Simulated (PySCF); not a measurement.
Screening by computed properties: pick the candidate that meets the target.

Species are written as SMILES; each is one conformer at its optimised geometry, gas phase, non-relativistic unless stated. Electronic properties by PySCF.

The conformers computed, where there is a choice (atom-mapped SMILES and torsion angles):
- `[N:1]#[C:2][Si@H:3]([NH2:4])[SiH3:5]`: H–N4–Si3–C2 -81°, H–N4–Si3–C2 61°
- `[CH3:1][CH2:2][O:3][C@H:4]1[CH:5]=[CH:6][O:7][C:8]1=[O:9]`: C1–C2–O3–C4 -178°, C2–O3–C4–C5 173°
- `[CH3:1][S@:2](=[O:3])[c:4]1[cH:5][cH:6][cH:7][cH:8][c:9]1[CH2:10][F:11]`: C1–S2–C4–C5 -89°, C8–C9–C10–F11 4°

(1) Wanted: dipole moment between 2.6 D and 4 D (PBE0/pcSseg-1) and HOMO–LUMO gap below 6.7 eV (PBE0/pcSseg-1), at GFN2-xTB geometries. Which candidate meets both?
A. `C[S@](=O)c1ccccc1CF`
B. `CC1=NN2C=CC=CC2=P1`
C. `C1=COC(=O)[C@H]1OCC`
D. `C1COCCN1`
E. `[SiH3][Si@H](C#N)N`

## Answers

(1) C. Computed values:
| species | dipole moment | HOMO–LUMO gap |
| --- | --- | --- |
| C1COCCN1 | 1.19 D | 7.55 eV |
| CC1=NN2C=CC=CC2=P1 | 2.31 D | 4.63 eV |
| C1=COC(=O)[C@H]1OCC | 2.87 D | 6.33 eV |
| [SiH3][Si@H](C#N)N | 3.64 D | 7.04 eV |
| C[S@](=O)c1ccccc1CF | 4.09 D | 5.90 eV |

Run times: 5 timed runs behind this (PBE0/pcSseg-1 NMR shielding; inputs of 11 to 20 atoms) took 11 to 91 s of wall time each (median 30 s), on one thread of Arm Neoverse V1 or Intel Xeon 6975P-C (where recorded). Some hosts were shared with other jobs.
